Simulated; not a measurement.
Basis sets compared for CoCp(CO)2 (C₇H₅CoO₂). The state is a singlet with charge 0. Geometry PBE-D4/def2-SVP. The program on 4 threads of Arm Neoverse V2 on a shared host; times are rough, and most runs start from earlier orbitals.

```xyz
15

Co    0.486    0.516    0.019
C    -1.404    0.021   -0.647
C    -1.376   -0.122    0.793
C    -0.368   -1.070    1.098
C     0.205   -1.543   -0.154
C    -0.464   -0.899   -1.232
H    -2.064    0.697   -1.205
H    -1.997    0.430    1.508
H    -0.060   -1.392    2.100
H     1.011   -2.282   -0.242
H    -0.274   -1.044   -2.302
C     0.488    2.170   -0.473
O     0.483    3.286   -0.809
C     2.116    0.591    0.584
O     3.216    0.640    0.963
```

Binding counts from free atoms (Co quartet, C triplet, H doublet, O triplet) in the same basis, without a counterpoise term.

```tsv
level	functions	energy (Eh)	HOMO (eV)	LUMO (eV)	binding per atom (eV)	wall time
PBE-D4/def2-SVP	182	-1801.8774	-4.95	-2.39	5.50	3.2 s
PBE-D4/def2-TZVP	354	-1802.5411	-5.13	-2.55	5.38	6.5 s
r2SCAN-D4/def2-TZVP	354	-1802.9978	-5.26	-2.39	5.16	13 s
PBE0-D4/def2-SVP	182	-1801.8278	-6.05	-0.95	5.19	4.9 s
PBE0-D4/def2-TZVP (with forces)	354	-1802.4857	-6.17	-1.08	5.11	21 s
```

Q: Estimate the rows for PBE-D4/def2-TZVPD, r2SCAN-D4/def2-TZVPD, PBE0-D4/def2-TZVPD.

A: 
```json
{"level": "PBE-D4/def2-TZVPD", "functions": "432", "energy (Eh)": "-1802.5433", "HOMO (eV)": "-5.16", "LUMO (eV)": "-2.59", "binding per atom (eV)": "5.38", "wall time": "13 s"}
{"level": "r2SCAN-D4/def2-TZVPD", "functions": "432", "energy (Eh)": "-1802.9994", "HOMO (eV)": "-5.28", "LUMO (eV)": "-2.41", "binding per atom (eV)": "5.16", "wall time": "22 s"}
{"level": "PBE0-D4/def2-TZVPD", "functions": "432", "energy (Eh)": "-1802.4874", "HOMO (eV)": "-6.19", "LUMO (eV)": "-1.13", "binding per atom (eV)": "5.11", "wall time": "26 s"}
```
